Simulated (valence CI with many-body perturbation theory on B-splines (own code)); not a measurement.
## Fm⁵⁹⁺ in three bases

Computed by relativistic CI+MBPT: five valence electrons over a frozen Dirac-Fock core [Kr], radial functions for each j: 7 s, 7 p, 8 d, 6 f, 4 g, 1 h, with the one-electron correlation potential Σ1 (screened to all orders), the two-electron term Σ2, the three-electron term Σ3, Breit, model QED; selected single and double excitations, second order for the rest, scaled by the run's own slope (own B-spline code, finite nucleus).

No measured spectrum was set against this ion. As an estimate, large intervals hold to a few tenths of a per cent, small ones and those within an open d or f shell to about a per cent. Among the levels kept, up to 340 cm⁻¹ of a level comes from second order outside the variational space, and about a tenth of that is noise between levels of different J, which matters for small intervals. The list stops below the first excitations out of the core. Only levels of the ground parity were solved; by the run's estimate the other parity begins above the list, which can be wrong where configurations are misplaced.

The reference run has the lowest level (4d3/2^4 4d5/2) J=5/2 and an ionisation energy of 3811.47 eV. Its largest variational space holds 19998 state functions.

Levels are named by their leading jj configuration (3d3/2^4 stands for four electrons in 3d with j = 3/2), which in mixed levels can hold well under half, so a name can repeat and another be missing. Letters in brackets count levels of one name in rising energy.

Changed runs:
A. basis 6 s, 6 p, 5 d, 5 f, 1 g
B. basis 5 s, 5 p, 4 d, 4 f

Excitation energies of the reference run in cm⁻¹, and shifts in cm⁻¹:

| Level | Reference | A | B |
| --- | --- | --- | --- |
| (4d3/2^3 4d5/2^2) J=5/2 [a] | 646088 | -298 | -751 |
| (4d3/2^3 4d5/2^2) J=7/2 [a] | 700011 | -141 | +85 |
| (4d3/2^3 4d5/2^2) J=3/2 [a] | 709029 | -121 | +57 |
| (4d3/2^3 4d5/2^2) J=11/2 | 710907 | -32 | +95 |
| (4d3/2^3 4d5/2^2) J=9/2 | 735758 | -66 | +556 |
| (4d3/2^3 4d5/2^2) J=5/2 [b] | 754733 | -22 | +962 |
| (4d3/2^3 4d5/2^2) J=7/2 [b] | 773255 | +17 | +1028 |
| (4d3/2^3 4d5/2^2) J=1/2 | 777802 | -23 | +1142 |
| (4d3/2^3 4d5/2^2) J=3/2 [b] | 864850 | +156 | +1730 |
| (4d3/2^2 4d5/2^3) J=5/2 [a] | 1339040 | -393 | -900 |
| (4d3/2^2 4d5/2^3) J=7/2 [a] | 1384080 | -295 | -154 |
| (4d3/2^2 4d5/2^3) J=11/2 | 1390030 | -194 | -194 |
| Ionisation energy (eV) | 3811.47 | -0.08 | -0.23 |

Cost: 3 timed runs behind this took 43 s to 1.7 min of wall time each, on one thread of Intel Xeon Platinum 8488C (Sapphire Rapids). The hosts were shared with other jobs, which can slow a run.
